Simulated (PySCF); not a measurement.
**Basis-set dependence of SiAt at CCSD(T)**

PySCF, UHF reference; doublet, unpaired electrons π ↑; De to Si + At without counterpoise correction. Frozen cores follow the default of each basis and core potential.

```csv
basis,relativity,functions,Re (Å),ωe (cm⁻¹),De (eV),frozen orbitals
cc-pV(D+d)Z/cc-pVDZ-PP,scalar-relativistic core potentials,46,2.579,324,2.53,9
def2-SVPD,scalar-relativistic core potentials,59,2.590,314,2.57,9
aug-cc-pV(D+d)Z/aug-cc-pVDZ-PP,scalar-relativistic core potentials,64,2.584,317,2.61,9
def2-TZVPP,scalar-relativistic core potentials,92,2.542,333,2.85,9
```

How does each smaller set differ from the one with most functions, def2-TZVPP?

cc-pV(D+d)Z/cc-pVDZ-PP: +3.7 pm, -2.7 % in ωe, -0.32 eV in De; def2-SVPD: +4.8 pm, -5.7 % in ωe, -0.28 eV in De; aug-cc-pV(D+d)Z/aug-cc-pVDZ-PP: +4.2 pm, -4.8 % in ωe, -0.24 eV in De. All at CCSD(T); the set with most functions is neither the basis-set limit nor always the best.

Correlated steps freeze 9 core orbitals. Correlated levels converge slowly with the basis: in double zeta they bind strong bonds too weakly, by up to about 1 eV, and carry superposition errors of some tenths. Spin–orbit coupling is left out, which matters for elements this heavy, above all for dissociation energies. The state is the lowest determinant that a PBE0 search found; another state may lie lower at other levels.
